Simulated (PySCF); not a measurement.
Compound: C7H13FO2.
Atom-mapped SMILES: `[CH3:1][O:2][CH:3]([O:4][CH3:5])/[C:6]([CH3:7])=[C:8](\[CH3:9])[F:10]` (hydrogens: H11, H12, H13 on C1; H14 on C3; H15, H16, H17 on C5; H18, H19, H20 on C7; H21, H22, H23 on C9)

Theory: PySCF, PBE0-D3(BJ)/def2-SVP geometry optimisation, gas phase.

(1) Give the optimised bond lengths and angles.

Answers

(1) 
```json
{"bond": "C1–O2", "length (Å)": "1.395"}
{"bond": "O2–C3", "length (Å)": "1.406"}
{"bond": "C3–O4", "length (Å)": "1.381"}
{"bond": "O4–C5", "length (Å)": "1.404"}
{"bond": "C3–C6", "length (Å)": "1.514"}
{"bond": "C6–C7", "length (Å)": "1.496"}
{"bond": "C6=C8", "length (Å)": "1.339"}
{"bond": "C8–C9", "length (Å)": "1.482"}
{"bond": "C8–F10", "length (Å)": "1.346"}
{"bond": "C1–H11, C5–H16", "length (Å)": "1.108"}
{"bond": "C1–H12 and 3 like bonds", "length (Å)": "1.101"}
{"bond": "C3–H14", "length (Å)": "1.118"}
{"bond": "C7–H18, C7–H19, C7–H20", "length (Å)": "1.101"}
{"bond": "C9–H21, C9–H22, C9–H23", "length (Å)": "1.099"}
```

Bonds in one row agree within 0.01 Å and their mean is given. A selection of angles:
```json
{"angle": "O2–C1–H11", "degrees": "111.8"}
{"angle": "O2–C1–H12", "degrees": "107.7"}
{"angle": "H11–C1–H12", "degrees": "108.5"}
{"angle": "H12–C1–H13", "degrees": "108.7"}
{"angle": "C1–O2–C3", "degrees": "114.3"}
{"angle": "O2–C3–O4", "degrees": "107.9"}
{"angle": "O2–C3–C6", "degrees": "114.0"}
{"angle": "O2–C3–H14", "degrees": "107.6"}
{"angle": "O4–C3–C6", "degrees": "109.6"}
{"angle": "O4–C3–H14", "degrees": "109.8"}
{"angle": "C6–C3–H14", "degrees": "107.9"}
{"angle": "C3–C6–C7", "degrees": "117.0"}
{"angle": "C3–C6–C8", "degrees": "120.6"}
{"angle": "C7–C6–C8", "degrees": "122.4"}
{"angle": "C6–C7–H18", "degrees": "111.5"}
{"angle": "H18–C7–H19", "degrees": "108.2"}
{"angle": "C6–C8–C9", "degrees": "129.4"}
{"angle": "C6–C8–F10", "degrees": "118.9"}
{"angle": "C9–C8–F10", "degrees": "111.8"}
{"angle": "C8–C9–H21", "degrees": "110.0"}
{"angle": "C8–C9–H22", "degrees": "111.1"}
{"angle": "H21–C9–H22", "degrees": "109.4"}
{"angle": "H21–C9–H23", "degrees": "107.3"}
```

Torsions: C1–O2–C3–O4 170° (antiperiplanar); O2–C3–O4–C5 -65° (synclinal); O2–C3–C6–C7 128° (anticlinal); C3–C6–C8–C9 0° (synperiplanar). The mirror-image conformer, all signs reversed, is as good.

The 4 C–C bonds span 1.339 Å (C6=C8, drawn double) to 1.514 Å (C3–C6, drawn single), a spread of 0.175 Å. Of the pairs four or more bonds apart, F10···H18 is among the closest relative to their van der Waals radii: 2.35 Å, 88 % of the sum of Bondi's values. The 4 C–O bonds span 1.381 Å (C3–O4, drawn single) to 1.406 Å (O2–C3, drawn single), a spread of 0.025 Å.

Point group: C1 (no symmetry element, even within 0.4 Å). No PBE0-D3(BJ)/def2-SVP frequencies stand behind this structure, so it isn't proved a minimum. One conformer, not necessarily the lowest.

The PBE0-D3(BJ)/def2-SVP geometry optimisation behind this (23 atoms in its input) took 3.1 min of wall time on one thread of Arm Neoverse V2, with a peak memory of 0.99 GiB. The host was shared, so the time is rough.
